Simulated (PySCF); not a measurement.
C3H7AlO2 (SMILES [CH3][AlH][O]C(C)=O), singlet, at the geometry of the source list.

The PySCF input:
```python
from pyscf import gto, scf, mcscf, mp
import numpy

mol = gto.Mole()
mol.atom = '''
    Al   -0.93080000    0.97200000    0.30890000
    H    -2.35890000    0.49100000    0.04270000
    C    -0.28130000    2.76780000    0.85110000
    H     0.07900000    2.76060000    1.88590000
    H    -1.01130000    3.57560000    0.77130000
    H     0.58490000    3.04080000    0.23490000
    O     0.11460000   -0.30750000    0.04240000
    C     0.95710000   -1.31710000   -0.18140000
    C     0.31220000   -2.47050000   -0.90410000
    O     2.10070000   -1.28280000    0.17000000
    H     1.05460000   -3.22920000   -1.13760000
    H    -0.15560000   -2.10630000   -1.81410000
    H    -0.46530000   -2.89430000   -0.26990000
'''
mol.basis = 'sto-3g'
mol.verbose = 3
mol.build()

mf = scf.RHF(mol)
mf.kernel()
mc = mcscf.CASSCF(mf, 4, 4)
mc.fix_spin_(ss=0.0)
noons, natorbs = mcscf.addons.make_natural_orbitals(mp.MP2(mf).run())
mc.kernel(natorbs)
occ = numpy.linalg.eigvalsh(mc.fcisolver.make_rdm1(mc.ci, mc.ncas, mc.nelecas))[::-1]
ss = mc.fcisolver.spin_square(mc.ci, mc.ncas, mc.nelecas)[0]
print('natural occupations', occ.round(4), ' <S^2>', round(ss, 4))
```

Question: Predict the number of basis functions from CASSCF(4,4)/STO-3G (PySCF).

Answer: 41

Question: Estimate the total energy that CASSCF(4,4)/STO-3G returns for this input.

Answer: -503.1100 Eh

Question: What SCF-reference Mulliken (on the basis functions themselves) charges in atom order does CASSCF(4,4)/STO-3G give?

Answer: Al1 1.08, H2 -0.27, C3 -0.41, H4 0.03, H5 0.04, H6 0.03, O7 -0.54, C8 0.35, C9 -0.22, O10 -0.30, H11 0.08, H12 0.07, H13 0.07

Question: Predict the nuclear repulsion energy from CASSCF(4,4)/STO-3G.

Answer: 271.0870 Eh

Question: What is the computed SCF-reference dipole moment (CASSCF(4,4)/STO-3G)?

Answer: 2.74 D
